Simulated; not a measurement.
Isolated molecules relaxed with PBE0-D4/def2-TZVP; ΔE leaves out vibrations. CCSD(T)/CBS is the MP2 limit (def2-TZVPP, def2-QZVPP) plus CCSD(T) − MP2 in def2-TZVPP, frozen cores. For Ge outer-core shells are correlated without core-valence functions, which leaves a few kJ/mol of doubt a bond. Scalar relativity is left out up to krypton. One conformer a species, not always the lowest.

Consider the formal exchange of groups at a Ge–Cl bond: `[OH][Ge]([OH])([OH])[Cl]` + `OC1C=C1` → `[OH][Ge]([OH])([OH])[OH]` + `ClC1C=C1`.

`[OH][Ge]([OH])([OH])[Cl]`:

```xyz
8

O     1.342    0.442   -1.006
Ge   -0.003    0.030    0.029
O    -1.464   -0.023   -0.926
O     0.280   -1.544    0.731
Cl   -0.204    1.497    1.584
H     2.167    0.554   -0.526
H    -1.729    0.839   -1.259
H    -0.388   -1.796    1.374
```

`OC1C=C1`:

Z-matrix (Å, degrees):
```
C
C 1 1.467
C 1 1.481 2 52.2
O 1 1.406 2 117.2 3 -108.3
H 1 1.092 2 121.0 3 107.5
H 2 1.078 1 146.1 3 176.0
H 3 1.078 1 147.6 2 -175.9
H 4 0.961 1 108.3 2 163.6
```

`[OH][Ge]([OH])([OH])[OH]`:

Cartesian coordinates in Å:
```
O 0.392 -1.711 0.013
Ge 0.000 0.000 0.000
O 0.060 0.824 1.549
O -1.662 0.116 -0.551
O 1.211 0.771 -1.010
H -0.385 -2.256 0.165
H 0.934 1.177 1.735
H -2.098 0.904 -0.216
H 1.549 0.175 -1.684
```

`ClC1C=C1`:

```xyz
7

Cl   -0.592    1.303    1.629
C     0.291    0.549    0.253
C     0.212   -0.898    0.044
C    -0.455   -0.161   -0.788
H     1.180    1.141    0.065
H     0.497   -1.868    0.415
H    -1.133   -0.065   -1.618
```

| species | MP2/def2-TZVPP energy (Eh) |
| --- | --- |
| `[OH][Ge]([OH])([OH])[Cl]` | -2762.62494 |
| `OC1C=C1` | -191.48190 |
| `[OH][Ge]([OH])([OH])[OH]` | -2378.63549 |
| `ClC1C=C1` | -575.47101 |

Problem. Work out ΔE.

Solution. ΔE = (-2378.63549) + (-575.47101) − (-2762.62494) − (-191.48190) = 0.00034 Eh = +0.9 kJ/mol. CCSD(T)/CBS gives +2.7 kJ/mol.

Largest T1 diagnostic among the species: 0.012.

In def2-TZVPP, CCSD(T) changes the Hartree–Fock value by −6.2 kJ/mol (the triples alone add −1.1 kJ/mol) and MP2 changes it by −9.9 kJ/mol.

Wall-clock times of runs on species here (7 to 9 atoms): PBE0-D4/def2-TZVPP single point (4 runs), 2.1 to 4.1 s each on 2 to 4 threads; MP2/def2-QZVPP single point (4 runs), 2.8 to 14 s each on 2 to 4 threads, plus one NVIDIA H100 GPU for one of the runs; CCSD(T)/def2-TZVPP single point (4 runs), 2.8 s to 2.5 min each on 2 to 4 threads, plus one NVIDIA H100 GPU for one of the runs; PBE0-D4/def2-TZVP vibrational analysis (3 runs), 76 s to 1.7 min each on 2 to 4 threads. They ran on various AMD EPYC, Arm Neoverse and Intel Xeon processors. The hosts and some GPUs were shared, and the program was a development build.
